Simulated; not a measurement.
Consider the redistribution: `B[CH2][GeH2][F]` + `NB(O)O` → `B[CH2][GeH2][NH2]` + `OB(O)F`.

Isolated molecules relaxed with PBE0-D4/def2-TZVP; ΔE leaves out vibrations. CCSD(T)/CBS is the MP2 limit (def2-TZVPP, def2-QZVPP) plus CCSD(T) − MP2 in def2-TZVPP, frozen cores. This one scheme is used for every species. Functionals use def2-TZVPP. For Ge outer-core shells are correlated without core-valence functions, which leaves a few kJ/mol of doubt a bond. Scalar relativity is left out up to krypton. One conformer a species, not always the lowest.

```json
{"species": "`B[CH2][GeH2][F]`", "ωB97X-V energy (Eh)": "-2243.25887"}
{"species": "`NB(O)O`", "ωB97X-V energy (Eh)": "-232.63865"}
{"species": "`B[CH2][GeH2][NH2]`", "ωB97X-V energy (Eh)": "-2199.34211"}
{"species": "`OB(O)F`", "ωB97X-V energy (Eh)": "-276.55123"}
```

Task: Work out ΔE.

Result: ΔE = (-2199.34211) + (-276.55123) − (-2243.25887) − (-232.63865) = 0.00418 Eh = +11.0 kJ/mol. CCSD(T)/CBS gives +4.6 kJ/mol.

Largest T1 diagnostic among the species: 0.012.

In def2-TZVPP, CCSD(T) changes the Hartree–Fock value by −14.4 kJ/mol (the triples alone add −1.9 kJ/mol) and MP2 changes it by −14.2 kJ/mol. The D4 term adds −3.1 kJ/mol with B3LYP and −1.7 kJ/mol with PBE0; it sums over pairs of atoms, weighted by their polarisabilities, and B3LYP, whose exchange is more repulsive, gets the larger term.

B3LYP here is the variant with VWN-RPA as its local correlation; programs differ in this.

Wall times of runs on species here (6 to 12 atoms): PBE0-D4/def2-TZVPP single point (4 runs), 1.2 to 3.2 s each on 2 to 4 threads; PBE0-D4/def2-TZVP vibrational analysis (2 runs), 36 s to 2.7 min each on 2 threads. They ran on Arm Neoverse V1 or Intel Xeon Platinum 8488C (where recorded). Some hosts were shared with other jobs. The program was a development build.
